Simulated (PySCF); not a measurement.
## $^{29}$Si chemical shifts

How the numbers were obtained: shieldings: GIAO PBE0/pcSseg-1, coordinates at the GFN2-xTB level, in PySCF 2.14.0 with density-fitted response routines (relativity neglected, rapidly exchanging positions averaged, gas phase, one computed conformer).

Shieldings were converted by a linear fit to measured shifts: $^{29}$Si (scatter 8.9 ppm rms, 25.8 ppm with the 6 outliers that the fit left out vs TMS, solution or neat liquid). A few per cent of atoms miss by over 2 rms, more outside the fitted compound classes.

Problem. Give the $^{29}$Si shifts of `C[Si@H]1C[C@H](F)C1`, `[SiH3]O[SiH2]C[SiH]1NCCN1`, `N#C[C@@]1(F)CCCC[SiH2]1`, `[SiH3]c1cccpc1`, `C/C([SiH3])=C\CF`, `C[C@H](CCF)C1C[SiH2]C1`.

Solution. 
```csv
compound,environment,δ (ppm)
C[Si@H]1C[C@H](F)C1,"silicon bonded to 3 C, H, in a 4-membered ring",-32.3
[SiH3:1][O:2][SiH2:3][CH2:4][SiH:5]1[NH:6][CH2:7][CH2:8][NH:9]1,"Si5: silicon bonded to C, 2 N, H, in a 5-membered ring",-12.0
[SiH3:1][O:2][SiH2:3][CH2:4][SiH:5]1[NH:6][CH2:7][CH2:8][NH:9]1,"Si3: silicon bonded to C, O, 2 H",-26.6
[SiH3:1][O:2][SiH2:3][CH2:4][SiH:5]1[NH:6][CH2:7][CH2:8][NH:9]1,"Si1: silicon bonded to O, 3 H",-44.1
N#C[C@@]1(F)CCCC[SiH2]1,"silicon bonded to 2 C, 2 H, in a 6-membered ring",-33.7
[SiH3]c1cccpc1,"silicon bonded to C, 3 H",-59.3
C/C([SiH3])=C\CF,"silicon bonded to C, 3 H",-60.7
C[C@H](CCF)C1C[SiH2]C1,"silicon bonded to 2 C, 2 H, in a 4-membered ring",-48.7
```

Problem. Order these by $^{29}$Si shift, lowest first.
A. CP([SiH3])C(F)(F)F
B. C[Si@H]1C[C@H](F)C1
C. CC[C@@H]1CC[SiH2][C@H](F)C1
D. C=CN([SiH3])/N=C\CCC
E. CC[C@@H]1C[C@H](C#N)[Si@H]1F

Solution. A (-67.6 ppm, silicon bonded to P, 3 H), D (-56.6 ppm, silicon bonded to N, 3 H), C (-45.7 ppm, silicon bonded to 2 C, 2 H, in a 6-membered ring), B (-32.3 ppm, silicon bonded to 3 C, H, in a 4-membered ring), E (13.1 ppm, silicon bonded to 2 C, F, H, in a 4-membered ring).

Timing: 11 timed runs behind this (PBE0/pcSseg-1 NMR shielding; inputs of 13 to 24 atoms) took 16 s to 2.5 min of wall time each (median 41 s), on one thread of various AMD EPYC, Arm Neoverse and Intel Xeon processors (where recorded). Some hosts were shared with other jobs.
